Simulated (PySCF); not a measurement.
The isolated species `CCS(=O)(=O)OC` (methyl ethanesulfonate) is ionised with Mg Kα (hν = 1253.6 eV). Calculated photoelectron kinetic energies of its computed core levels, recoil neglected:

| line | kinetic energy (eV) |
| --- | --- |
| 1 | 1079.17 |
| 2 | 1077.93 |
| 3 | 962.23 |
| 4 | 961.69 |
| 5 | 960.66 |
| 6 | 715.67 |
| 7 | 714.29 |

Theory: PySCF 2.14.0, delta-SCF UKS SCAN, pcX-2 on the ionised atom, pcseg-1 elsewhere, spin-free X2C.

Which element, shell and site does each line come from? Numbering: `[CH3:1][CH2:2][S:3](=[O:4])(=[O:5])[O:6][CH3:7]`.

Against the vacuum level, binding energy = hν − kinetic energy.

```json
{"line": "1", "binding energy (eV)": "174.43", "level": "S 2p3/2", "atoms": "S3", "environment": "sulfonyl sulfur"}
{"line": "2", "binding energy (eV)": "175.67", "level": "S 2p1/2", "atoms": "S3", "environment": "sulfonyl sulfur"}
{"line": "3", "binding energy (eV)": "291.37", "level": "C 1s", "atoms": "C1", "environment": "methyl carbon"}
{"line": "4", "binding energy (eV)": "291.91", "level": "C 1s", "atoms": "C2", "environment": "sp3 carbon bound to sulfur"}
{"line": "5", "binding energy (eV)": "292.94", "level": "C 1s", "atoms": "C7", "environment": "methoxy carbon"}
{"line": "6", "binding energy (eV)": "537.93", "level": "O 1s", "atoms": "O4/O5", "environment": "sulfonyl oxygen"}
{"line": "7", "binding energy (eV)": "539.31", "level": "O 1s", "atoms": "O6", "environment": "oxygen bonded to C and S"}
```

Out of reach at this photon energy: S 1s (2483.4 eV).

Where does line 3 move with hν = 800.0 eV?

To 800.0 − 291.37 = 508.63 eV; every photoline shifts by the change in photon energy, -453.6 eV.

The listed C 1s values span 1.57 eV, from C1 (bonded to C and 3 H) to C7 (bonded to O and 3 H). The widest gap between neighbouring values is 1.03 eV, between 291.91 and 292.94 eV. Summing the Pauling electronegativity differences to the bonded atoms, each weighted by its formal bond order, gives -1.05 for the lowest site and -0.16 for the highest; no listed site has a larger sum than the highest.

Which effective nuclear charge Zeff reproduces each element's mean 1s value in the hydrogen-like formula E = 13.606 eV × Zeff²?

C (Z = 6): mean 292.1 eV, Zeff = 4.63, Z − Zeff = 1.37; O (Z = 8): mean 538.4 eV, Zeff = 6.29, Z − Zeff = 1.71. Means run over the listed sites, weighted by atom count.

Other core shells, valence and Auger electrons aren't listed. One atom of each set of topologically equivalent atoms was ionised and stands for the set; in this conformer not all members are related by symmetry, and their own values weren't computed. The 2p values add to the ΔSCF energy of one spin-free hole a correction within the shell (spin–orbit coupling, ligand field). 2p1/2 minus 2p3/2 (ligand field included): S 1.23 eV. One conformer (not necessarily the lowest) at the PBE0-D3(BJ)/def2-SVP geometry, without solvent, vibrations or thermal averaging.

Conformer computed: `[CH3:1][CH2:2][S:3](=[O:4])(=[O:5])[O:6][CH3:7]`: C1–C2–S3–O4 178°, C2–S3–O6–C7 89°.

The PySCF run behind this (15 atoms in its input) needed 70 s (wall time) on one thread (processor not recorded).
